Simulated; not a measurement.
Isolated molecules relaxed with PBE0-D4/def2-TZVP; ΔE leaves out vibrations. CBS: MP2 limit from def2 TZ/QZ plus the TZ coupled-cluster correction, frozen cores. This one scheme is used for every species. DFT in def2-TZVPP. HSE06 is defined as in plane-wave codes. Each species was taken in one conformer, which may not be the lowest.

Consider the hydrogenolysis of the Si–C bond: `BN([SiH2]C)[Si](C)(C)C` + H₂ → `BN([SiH2]C)[SiH](C)C` + CH₄.

`BN([SiH2]C)[Si](C)(C)C`:

Z-matrix (Å, degrees):
```
Si
N 1 1.757
C 1 1.862 2 111.4
H 1 1.485 2 109.3 3 -122.5
H 1 1.491 2 107.7 3 120.2
B 2 1.405 1 115.6 3 76.7
Si 2 1.769 1 120.6 3 -101.6
H 3 1.093 1 110.4 2 -60.4
H 3 1.093 1 110.8 2 59.5
H 3 1.093 1 110.8 2 179.7
H 6 1.198 2 121.5 1 -178.4
H 6 1.205 2 119.3 1 1.4
C 7 1.864 2 110.5 1 169.9
C 7 1.872 2 107.9 1 50.1
C 7 1.868 2 108.7 1 -69.3
H 13 1.092 7 112.0 2 63.2
H 13 1.092 7 111.8 2 -58.0
H 13 1.094 7 109.0 2 -177.4
H 14 1.093 7 111.9 2 -60.0
H 14 1.094 7 110.4 2 -179.7
H 14 1.093 7 111.0 2 60.9
H 15 1.093 7 111.5 2 58.7
H 15 1.094 7 110.8 2 178.8
H 15 1.093 7 110.7 2 -61.5
```

H₂:

```xyz
2

H     0.103   -0.229    0.276
H    -0.103    0.229   -0.276
```

`BN([SiH2]C)[SiH](C)C`:

```xyz
21

B     0.243   -1.121   -2.006
N     0.208   -0.561   -0.717
Si   -0.742   -1.414    0.490
C    -2.566   -1.148    0.231
Si    1.040    0.942   -0.330
C     2.467    0.609    0.825
C    -0.166    2.142    0.440
H    -0.344   -2.150   -2.219
H     0.848   -0.582   -2.891
H    -0.412   -2.861    0.443
H    -0.342   -0.885    1.825
H    -2.870   -1.516   -0.753
H    -3.148   -1.680    0.988
H    -2.816   -0.086    0.291
H     1.546    1.490   -1.616
H     2.120    0.182    1.770
H     3.176   -0.090    0.375
H     3.002    1.535    1.051
H    -1.001    2.346   -0.235
H     0.329    3.092    0.658
H    -0.571    1.756    1.379
```

CH₄:

Z-matrix (Å, degrees):
```
C
H 1 1.090
H 1 1.090 2 109.5
H 1 1.090 2 109.5 3 -120.0
H 1 1.090 2 109.5 3 120.0
```

**Question.** Is it downhill or uphill in electronic energy at CCSD(T)/CBS, and by how much? (Best estimate.)

**Answer.** Computed: Downhill: ΔE = -20.8 kJ/mol.

**Question.** What do these levels give: r2SCAN-D4, PBE0-D4, r2SCAN0-D4, BHLYP-D4, CAM-B3LYP-D4, PBE, HSE06, CCSD(T)/def2-SVP, CCSD(T)/def2-TZVPP, HF/def2-QZVPP, HF/CBS(def2), CCSD/CBS(def2)? (Estimate.)

**Answer.** The program gave: r2SCAN-D4 -19.9, PBE0-D4 -22.1, r2SCAN0-D4 -22.1, BHLYP-D4 -28.7, CAM-B3LYP-D4 -27.1, PBE -28.8, HSE06 -30.4, CCSD(T)/def2-SVP -34.4, CCSD(T)/def2-TZVPP -22.8, HF/def2-QZVPP -52.1, HF/CBS(def2) -52.1, CCSD/CBS(def2) -25.9 kJ/mol.

Largest T1 diagnostic among the species: 0.011.

At CCSD(T), def2-SVP lies −13.6 kJ/mol from the extrapolated value and def2-TZVPP −2.0 kJ/mol. Leaving LDA and LC-ωPBE aside and taking each functional with its dispersion term where it has one, the values, not all of them listed here, spread over 17.3 kJ/mol, from B2PLYP to revPBE-D4. LDA lies +11.7 kJ/mol from PBE without D4.

Wall-clock times of runs on species here (2 to 24 atoms): PBE0-D4/def2-TZVP vibrational analysis (2 runs), 0.15 to 1.7 s each on 2 threads; PBE-D4/def2-TZVPP single point (4 runs), 0.1 to 9.5 s each on 2 to 5 threads, plus one NVIDIA H100 GPU for 2 of the runs; CCSD(T)/def2-SVP single point (4 runs), 0.1 to 10 s each on 2 to 5 threads, plus one NVIDIA H100 GPU for 2 of the runs; CAM-B3LYP-D4/def2-TZVPP single point (4 runs), 0.1 to 15 s each on 2 to 5 threads, plus one NVIDIA H100 GPU for 2 of the runs; LC-wPBE/def2-TZVPP single point (2 runs), 9.5 s each on one NVIDIA H100 GPU, with 4 to 5 threads; PBE0-D4/def2-TZVP relaxation (4 runs), 0.15 to 52 s each on 2 to 5 threads, plus one NVIDIA H100 GPU for 2 of the runs. The processor was AMD EPYC 7R13 (where recorded). Some hosts and some GPUs were shared, so the times are rough. The program was a development build.
